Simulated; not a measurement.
Values are calculated unless marked as measured or tabulated.
All-electron atom: the radon ion Rn+ in [Xe] 4f13 5d10 6s2 6p6 (not the ground configuration).

Code: a radial shooting solver on a logarithmic mesh with Libxc functionals. Model: scalar-relativistic Kohn-Sham, PBEsol, spin-polarised, spherical densities, finite nucleus; open shells are filled with parallel spins first (spin-orbit coupling, left out, can overturn this in heavy ions); Fermi nuclear charge, rms radius 5.6915 fm.

Energy parts (hartree):
part                       energy
total                 -23532.8111
kinetic                26964.7579
electron-nucleus      -58946.5273
Hartree                 8860.6968
exchange-correlation    -411.7385

Orbitals (lengths in bohr, moments of r in powers of bohr):
\begin{tabular}{lrrrrr}
orbital & occ. & eigenvalue (hartree) & <r> & <r^4> & <1/r> \\ \hline
1s up & 1 & -3621.741 & 0.01505 & 2.787e-07 & 109.2 \\
1s down & 1 & -3621.741 & 0.01505 & 2.787e-07 & 109.2 \\
2s up & 1 & -660.6716 & 0.06328 & 0.00003940 & 25.69 \\
2s down & 1 & -660.6698 & 0.06328 & 0.00003940 & 25.69 \\
2p up & 3 & -560.7456 & 0.05801 & 0.00003378 & 22.18 \\
2p down & 3 & -560.7440 & 0.05801 & 0.00003378 & 22.18 \\
3s up & 1 & -163.1156 & 0.1632 & 0.001401 & 9.511 \\
3s down & 1 & -163.0793 & 0.1632 & 0.001401 & 9.512 \\
3p up & 3 & -134.8458 & 0.1660 & 0.001599 & 8.503 \\
3p down & 3 & -134.8083 & 0.1660 & 0.001599 & 8.504 \\
3d up & 5 & -107.6714 & 0.1506 & 0.001229 & 7.947 \\
3d down & 5 & -107.6422 & 0.1506 & 0.001228 & 7.948 \\
4s up & 1 & -39.79184 & 0.3559 & 0.02926 & 4.135 \\
4s down & 1 & -39.73608 & 0.3560 & 0.02928 & 4.134 \\
4p up & 3 & -30.49498 & 0.3804 & 0.03949 & 3.694 \\
4p down & 3 & -30.44222 & 0.3805 & 0.03954 & 3.693 \\
4d up & 5 & -20.27641 & 0.3965 & 0.05084 & 3.337 \\
4d down & 5 & -20.22516 & 0.3966 & 0.05095 & 3.336 \\
4f up & 7 & -9.16945 & 0.4014 & 0.06650 & 2.983 \\
4f down & 6 & -9.11493 & 0.4019 & 0.06692 & 2.981 \\
5s up & 1 & -8.18080 & 0.7593 & 0.5874 & 1.819 \\
5s down & 1 & -8.16424 & 0.7599 & 0.5894 & 1.817 \\
5p up & 3 & -5.40488 & 0.8557 & 0.9794 & 1.575 \\
5p down & 3 & -5.39321 & 0.8565 & 0.9831 & 1.573 \\
5d up & 5 & -2.31392 & 1.040 & 2.393 & 1.265 \\
5d down & 5 & -2.30690 & 1.042 & 2.405 & 1.264 \\
6s up & 1 & -1.22423 & 1.778 & 18.40 & 0.7311 \\
6s down & 1 & -1.22190 & 1.779 & 18.47 & 0.7303 \\
6p up & 3 & -0.63904 & 2.245 & 49.98 & 0.5685 \\
6p down & 3 & -0.63780 & 2.248 & 50.21 & 0.5678 \\
\end{tabular}

The highest occupied level is 6p down at -17.355 eV. The spin density at the nucleus is 1.22 e/bohr^3 (1s 0.00, 2s -2.09, 3s -17.10, 4s 8.58, 5s 10.31, 6s 1.52). Summed over all electrons, <r^2> = 66.04 bohr^2, which gives a Langevin (diamagnetic) susceptibility term of -52.3 x 10^-6 cm^3/mol.

The run behind this took 0.21 s on one thread (processor not recorded).
